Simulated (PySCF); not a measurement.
Members of one series of related molecules.

All values: PBE0/pcSseg-1 (PySCF) at GFN2-xTB geometries, gas phase, one conformer each.

(1) Rank by dipole moment, lowest first.
A. `[CH3:1][O:2][C@@H:3]([F:4])[SiH2:5][SiH2:6][CH:7]([F:8])[F:9]` with C1–O2–C3–F4 65°, O2–C3–Si5–Si6 -33°, C3–Si5–Si6–C7 -167°, Si5–Si6–C7–F8 -156°
B. `[CH3:1][O:2][C@@H:3]([F:4])[SiH2:5][SiH3:6]` with C1–O2–C3–F4 66°, O2–C3–Si5–Si6 -46°
C. `[CH3:1][O:2][C@@H:3]([F:4])[SiH2:5][SiH2:6][C:7]([CH3:8])=[O:9]` with C1–O2–C3–F4 70°, O2–C3–Si5–Si6 39°, C3–Si5–Si6–C7 25°, Si5–Si6–C7–C8 -137°
D. `[CH3:1][C:2]#[C:3][SiH2:4][SiH2:5][C@@H:6]([F:7])[O:8][CH3:9]` with C3–Si4–Si5–C6 -161°, Si4–Si5–C6–F7 -150°, Si5–C6–O8–C9 175°
E. `[CH3:1][O:2][C@@H:3]([F:4])[SiH2:5][SiH2:6][CH2:7][SiH3:8]` with C1–O2–C3–F4 67°, O2–C3–Si5–Si6 -40°, C3–Si5–Si6–C7 -50°, Si5–Si6–C7–Si8 -62°
F. `[CH3:1][O:2][C@H:3]([F:4])[SiH2:5][SiH2:6][OH:7]` with C1–O2–C3–F4 -65°, O2–C3–Si5–Si6 -38°, C3–Si5–Si6–O7 -170°, Si5–Si6–O7–H 180°

(2) Rank by LUMO energy, lowest first.
A. `C(#CC)[SiH2][SiH2][C@H](OC)F`
B. `CO[C@H](F)[SiH2][SiH2]O`
C. `CO[C@@H](F)[SiH2][SiH2]C(C)=O`
D. `CO[C@@H](F)[SiH2][SiH2]C(C)C`
E. `CO[C@@H](F)[SiH2][SiH3]`
F. `CO[C@H](F)[SiH2][SiH2]F`

(3) Rank by the highest Hirshfeld charge on any atom, highest value first.
A. `CO[C@@H](F)[SiH2][SiH2]C(C)C`
B. `CO[C@H](F)[SiH2][SiH2]F`
C. `CO[C@H](F)[SiH2][SiH2]O`

Results:

(1) B (1.66 D), D (1.81 D), E (1.97 D), C (2.47 D), F (2.67 D), A (3.20 D).

(2) C (-1.13 eV), F (-0.81 eV), B (-0.44 eV), A (-0.13 eV), E (0.01 eV), D (0.13 eV).

(3) B (+0.346 e), C (+0.311 e), A (+0.246 e).

All values together:

| SMILES | change | formula | μ (D) | HOMO (eV) | LUMO (eV) | lowest IAO charge (e) | highest IAO charge (e) | lowest Hirshfeld charge (e) | highest Hirshfeld charge (e) |
| --- | --- | --- | --- | --- | --- | --- | --- | --- | --- |
| CO[C@@H](F)[SiH2][SiH3] | parent | C2H9FOSi2 | 1.66 | -8.17 | 0.01 | -0.377 (O) | +0.453 (Si) | -0.135 (F) | +0.237 (Si) |
| CO[C@@H](F)[SiH2][SiH2]C(C)C | H on Si replaced by iPr | C5H15FOSi2 | 1.98 | -7.92 | 0.13 | -0.412 (C) | +0.448 (Si) | -0.135 (F) | +0.246 (Si) |
| CO[C@H](F)[SiH2][SiH2]F | H on Si replaced by F | C2H8F2OSi2 | 3.08 | -8.31 | -0.81 | -0.553 (F) | +0.830 (Si) | -0.221 (F) | +0.346 (Si) |
| CO[C@@H](F)[SiH2][SiH2]C1CC1 | H on Si replaced by cPr | C5H13FOSi2 | 1.16 | -7.81 | 0.17 | -0.404 (C) | +0.478 (Si) | -0.132 (F/C) | +0.249 (Si) |
| CO[C@H](F)[SiH2][SiH2]O | H on Si replaced by OH | C2H9FO2Si2 | 2.67 | -7.94 | -0.44 | -0.804 (O) | +0.746 (Si) | -0.317 (O) | +0.311 (Si) |
| CO[C@@H](F)[SiH2][SiH2]C[SiH3] | H on Si replaced by CH2SiH3 | C3H13FOSi3 | 1.97 | -8.10 | -0.10 | -0.805 (C) | +0.603 (Si) | -0.242 (C) | +0.308 (Si) |
| CC#C[SiH2][SiH2][C@@H](F)OC | H on Si replaced by propynyl | C5H11FOSi2 | 1.81 | -7.38 | -0.13 | -0.439 (C) | +0.488 (Si) | -0.193 (C) | +0.255 (Si) |
| CO[C@@H](F)[SiH2][SiH2]C(F)F | H on Si replaced by CHF2 | C3H9F3OSi2 | 3.20 | -8.06 | -0.41 | -0.374 (O) | +0.453 (Si) | -0.130 (F) | +0.243 (Si) |
| CO[C@@H](F)[SiH2][SiH2]CF | H on Si replaced by CH2F | C3H10F2OSi2 | 2.11 | -8.12 | -0.40 | -0.382 (O) | +0.460 (Si) | -0.131 (F) | +0.245 (Si) |
| CO[C@H](F)[SiH2][SiH2]C(=O)O | H on Si replaced by COOH | C3H9FO3Si2 | 3.15 | -7.60 | -0.68 | -0.488 (O) | +0.461 (Si) | -0.266 (O) | +0.250 (Si) |
| CO[C@@H](F)[SiH2][SiH2]C(C)=O | H on Si replaced by COCH3 | C4H11FO2Si2 | 2.47 | -6.91 | -1.13 | -0.470 (C) | +0.466 (Si) | -0.221 (O) | +0.243 (Si) |

Conformers: `[CH3:1][O:2][C@@H:3]([F:4])[SiH2:5][SiH3:6]` with C1–O2–C3–F4 66°, O2–C3–Si5–Si6 -46°; `[CH3:1][O:2][C@@H:3]([F:4])[SiH2:5][SiH2:6][CH:7]([CH3:8])[CH3:9]` with C1–O2–C3–F4 66°, O2–C3–Si5–Si6 -52°, C3–Si5–Si6–C7 59°, Si5–Si6–C7–C8 50°; `[CH3:1][O:2][C@H:3]([F:4])[SiH2:5][SiH2:6][F:7]` with C1–O2–C3–F4 -67°, O2–C3–Si5–Si6 50°, C3–Si5–Si6–F7 180°; `[CH3:1][O:2][C@@H:3]([F:4])[SiH2:5][SiH2:6][CH:7]1[CH2:8][CH2:9]1` with C1–O2–C3–F4 67°, O2–C3–Si5–Si6 -49°, C3–Si5–Si6–C7 -63°, Si5–Si6–C7–C8 -151°; `[CH3:1][O:2][C@H:3]([F:4])[SiH2:5][SiH2:6][OH:7]` with C1–O2–C3–F4 -65°, O2–C3–Si5–Si6 -38°, C3–Si5–Si6–O7 -170°, Si5–Si6–O7–H 180°; `[CH3:1][O:2][C@@H:3]([F:4])[SiH2:5][SiH2:6][CH2:7][SiH3:8]` with C1–O2–C3–F4 67°, O2–C3–Si5–Si6 -40°, C3–Si5–Si6–C7 -50°, Si5–Si6–C7–Si8 -62°; `[CH3:1][C:2]#[C:3][SiH2:4][SiH2:5][C@@H:6]([F:7])[O:8][CH3:9]` with C3–Si4–Si5–C6 -161°, Si4–Si5–C6–F7 -150°, Si5–C6–O8–C9 175°; `[CH3:1][O:2][C@@H:3]([F:4])[SiH2:5][SiH2:6][CH:7]([F:8])[F:9]` with C1–O2–C3–F4 65°, O2–C3–Si5–Si6 -33°, C3–Si5–Si6–C7 -167°, Si5–Si6–C7–F8 -156°; `[CH3:1][O:2][C@@H:3]([F:4])[SiH2:5][SiH2:6][CH2:7][F:8]` with C1–O2–C3–F4 67°, O2–C3–Si5–Si6 51°, C3–Si5–Si6–C7 21°, Si5–Si6–C7–F8 43°; `[CH3:1][O:2][C@H:3]([F:4])[SiH2:5][SiH2:6][C:7](=[O:8])[OH:9]` with C1–O2–C3–F4 -67°, O2–C3–Si5–Si6 43°, C3–Si5–Si6–C7 176°, Si5–Si6–C7–O8 -159°, Si6–C7–O9–H 178°; `[CH3:1][O:2][C@@H:3]([F:4])[SiH2:5][SiH2:6][C:7]([CH3:8])=[O:9]` with C1–O2–C3–F4 70°, O2–C3–Si5–Si6 39°, C3–Si5–Si6–C7 25°, Si5–Si6–C7–C8 -137°.

**Question.** Give the shifts from the parent, `CO[C@@H](F)[SiH2][SiH3]`.

**Answer.** 
| SMILES | change in μ (D) | change in HOMO (eV) | change in LUMO (eV) |
| --- | --- | --- | --- |
| CO[C@@H](F)[SiH2][SiH2]C(C)C | +0.32 | +0.25 | +0.12 |
| CO[C@H](F)[SiH2][SiH2]F | +1.42 | -0.14 | -0.82 |
| CO[C@@H](F)[SiH2][SiH2]C1CC1 | -0.50 | +0.36 | +0.16 |
| CO[C@H](F)[SiH2][SiH2]O | +1.01 | +0.23 | -0.45 |
| CO[C@@H](F)[SiH2][SiH2]C[SiH3] | +0.31 | +0.07 | -0.11 |
| CC#C[SiH2][SiH2][C@@H](F)OC | +0.15 | +0.79 | -0.14 |
| CO[C@@H](F)[SiH2][SiH2]C(F)F | +1.54 | +0.11 | -0.42 |
| CO[C@@H](F)[SiH2][SiH2]CF | +0.45 | +0.05 | -0.41 |
| CO[C@H](F)[SiH2][SiH2]C(=O)O | +1.49 | +0.57 | -0.69 |
| CO[C@@H](F)[SiH2][SiH2]C(C)=O | +0.81 | +1.26 | -1.14 |

Time and hardware: 11 timed runs behind this (PBE0/pcSseg-1 NMR shielding; inputs of 15 to 24 atoms) took 34 to 96 s of wall time each (median 71 s), on one thread of Arm Neoverse N1. The hosts were shared with other jobs, which can slow a run.
